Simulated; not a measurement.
All-electron atom: At29+ in [Kr] 4d10 4f10.

Method: scalar-relativistic Kohn-Sham, PBE, spin-polarised, spherical densities, finite nucleus; open shells are filled with parallel spins first (spin-orbit coupling, left out, can overturn this in heavy ions); Fermi nuclear charge, rms radius 5.5391 fm; computed with a radial shooting solver on a logarithmic mesh with Libxc functionals.

Energy parts (eV):
| part | energy |
|---|---|
| total | -611196.81 |
| kinetic | 699103.70 |
| electron-nucleus | -1479457.25 |
| Hartree | 179379.88 |
| exchange-correlation | -10223.14 |

Orbitals (lengths in bohr, moments of r in powers of bohr; <r^-3> diverges for s and p1/2):
orbital  occ.  eigenvalue (eV)      <r>       <r^4>  <r^-3>
1s up       1        -96779.84  0.01529   2.954e-07       -
1s down     1        -96779.85  0.01529   2.954e-07       -
2s up       1        -18294.23  0.06430  0.00004194       -
2s down     1        -18294.07  0.06430  0.00004193       -
2p up       3        -15703.13  0.05881  0.00003565   34190
2p down     3        -15703.00  0.05881  0.00003564   34190
3s up       1        -5143.050   0.1657    0.001483       -
3s down     1        -5138.444   0.1656    0.001480       -
3p up       3        -4406.799   0.1681    0.001678    8073
3p down     3        -4402.040   0.1680    0.001674    8087
3d up       5        -3690.730   0.1524    0.001283   957.2
3d down     5        -3687.084   0.1523    0.001278   959.0
4s up       1        -1855.434   0.3556     0.02874       -
4s down     1        -1848.504   0.3559     0.02884       -
4p up       3        -1606.914   0.3766     0.03713    2170
4p down     3        -1600.375   0.3770     0.03729    2162
4d up       5        -1333.110   0.3864     0.04403   238.0
4d down     5        -1326.652   0.3870     0.04433   236.8
4f up       7        -1039.830   0.3755     0.04431   54.05
4f down     3        -1032.606   0.3765     0.04494   53.84
5s up       0        -910.6229   0.6750      0.3466       -
5s down     0        -907.4343   0.6765      0.3494       -
5p up       0        -816.0480   0.7208      0.4553   723.0
5p down     0        -813.2429   0.7223      0.4590   717.8

The highest occupied level is 4f down at -1032.6 eV. Spin moment in Bohr magnetons: 4. The electron density at the nucleus is 3.802e+06 e/bohr^3 (large components only). The spin density at the nucleus is -42.66 e/bohr^3 (1s 0.13, 2s -8.20, 3s -80.48, 4s 45.88).

Cost: the run behind this took 0.29 s of wall time on one thread (processor not recorded).
